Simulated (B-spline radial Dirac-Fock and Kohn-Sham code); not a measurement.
# X-ray lines that fill the L1 vacancy in Hs⁷⁺

System: Hs⁷⁺, 1s2 2s2 2p6 3s2 3p6 3d10 4s2 4p6 4d10 4f14 5s2 5p6 5d10 5f14 6s2 6p6 6d1 (predicted ground configuration).

Model: a relativistic independent-particle model: LDA orbitals of the hole state, radiative multipoles to third order, Auger rates from the Coulomb interaction with a continuum orbital, Dirac-Fock energies. Program: a radial finite-basis atomic code.

| line | multipole | energy (eV) | width (meV) | share (%) |
| --- | --- | --- | --- | --- |
| L1-L3 | E1 | 9775.2 | 815 | 14.0 |
| L1-M2 | E1 | 25960.9 | 2190 | 37.5 |
| L1-M3 | E1 | 28065.5 | 1050 | 18.0 |
| L1-M4 | E2 | 28811.5 | 141 | 2.42 |
| L1-M5 | E2 | 29184.1 | 207 | 3.54 |
| L1-N2 | E1 | 32367.3 | 613 | 10.5 |
| L1-N3 | E1 | 32962.2 | 384 | 6.58 |
| L1-N4 | E2 | 33324.3 | 27.6 | 0.473 |
| L1-N5 | E2 | 33424.2 | 44.6 | 0.764 |
| L1-N6 | E3 | 33901.3 | 0.784 | 0.0134 |
| L1-N7 | E3 | 33929.5 | 0.929 | 0.0159 |
| L1-O2 | E1 | 34206.7 | 173 | 2.97 |
| L1-O3 | E1 | 34368.9 | 113 | 1.93 |
| L1-O4 | E2 | 34520.3 | 6.22 | 0.107 |
| L1-O5 | E2 | 34544.1 | 10.2 | 0.174 |
| L1-P2 | E1 | 34697.4 | 37.0 | 0.634 |
| L1-P3 | E1 | 34731.9 | 23.1 | 0.396 |

The listed lines hold 100.0 % of the radiative rate. The radiative width is 5.84 eV in the length form and 5.90 eV in the velocity form; the two differ because the transition energies are not eigenvalue differences of the potential that gave the orbitals.

Values without a named source are computed, but for edge energies of neutral atoms, which are taken from tables.
